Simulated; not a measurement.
Values are calculated unless marked as measured or tabulated.
Problem. Neutral seaborgium, 106 electrons, occupied as [Rn] 5f14 6d4 7s2 (the NIST ground configuration). Code: a radial shooting solver on a logarithmic mesh with Libxc functionals. Model: Dirac Kohn-Sham, LDA (Slater exchange, Perdew-Wang correlation), spin-unpolarised, spherical densities, finite nucleus; open shells fill j = l - 1/2 first; Fermi nuclear charge, rms radius 5.97 fm (estimated from 0.836 A^(1/3) + 0.57 fm). Some entries of the table are withheld. Estimate them.

orbital  occ.  eigenvalue (hartree)  <r^2> (bohr^2)  <r> (bohr)
1s1/2       2             -6063.573       0.0001707     0.01089
2s1/2       2             -1199.821        0.002449     0.04473
2p1/2       2             -1165.962             (1)     0.03524
2p3/2       4             -873.3577             (2)     0.04758
3s1/2       2             -316.0873         0.01603      0.1177
3p1/2       2             -299.8251             (3)      0.1093
3p3/2       4             -229.9848             (4)      0.1313
3d3/2       4             -204.3548         0.01479      0.1122
3d5/2       6             -191.6116         0.01634      0.1184
4s1/2       2             -87.09366         0.07247      0.2530
4p1/2       2             -79.30762         0.07078      0.2489
4p3/2       4             -59.85253         0.09558      0.2900
4d3/2       4             -47.61443         0.09172      0.2822
4d5/2       6             -44.29738         0.09900      0.2935
4f5/2       6             -28.16962         0.08681      0.2738
4f7/2       8             -27.21748         0.09007      0.2792
5s1/2       2             -21.08831          0.2871      0.5063
5p1/2       2                   (5)          0.3013      0.5175
5p3/2       4                   (6)          0.4068      0.6018
5d3/2       4              -7.47610          0.4750      0.6468
5d5/2       6              -6.70123          0.5159      0.6741
6s1/2       2              -3.27129           1.314       1.085
6p1/2       2                   (7)             (8)       1.184
6p3/2       4                   (9)            (10)       1.451
5f5/2       6              -1.11224          0.8676      0.8545
5f7/2       8              -0.97611          0.9211      0.8792
7s1/2       2              -0.24701           10.43       3.030
6d3/2       4              -0.15518           6.243       2.276
6d5/2       0              -0.10648           7.828       2.532

Solution. 
(1) 2p1/2 <r^2> (bohr^2): 0.001614
(2) 2p3/2 <r^2> (bohr^2): 0.002764
(3) 3p1/2 <r^2> (bohr^2): 0.01411
(4) 3p3/2 <r^2> (bohr^2): 0.02009
(5) 5p1/2 eigenvalue (hartree): -17.72605
(6) 5p3/2 eigenvalue (hartree): -12.39027
(7) 6p1/2 eigenvalue (hartree): -2.18206
(8) 6p1/2 <r^2> (bohr^2): 1.575
(9) 6p3/2 eigenvalue (hartree): -1.26209
(10) 6p3/2 <r^2> (bohr^2): 2.374

The calculation behind this needed 0.25 s of wall time on one thread (processor not recorded).
